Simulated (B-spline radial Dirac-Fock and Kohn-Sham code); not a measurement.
Level of theory: ΔSCF Dirac-Fock with Breit, self-energy and vacuum polarisation, finite nucleus, configuration average; a radial atomic solver. Free atoms and ions in their tabulated ground configurations, energies from the vacuum level.

Question: Order these levels by binding energy, lowest first.
A. Fr⁴⁺ 2s
B. Ac 2s
C. Rh³⁺ 1s
D. Md⁷⁺ 2p3/2
E. In⁷⁺ 1s
F. Bh²⁺ 2s

Answer: A (18690.2 eV), B (19859.5 eV), D (21481.2 eV), C (23268.9 eV), E (28072.5 eV), F (33804.3 eV).

Values without a named source are computed, but for edge energies of neutral atoms, which are taken from tables.
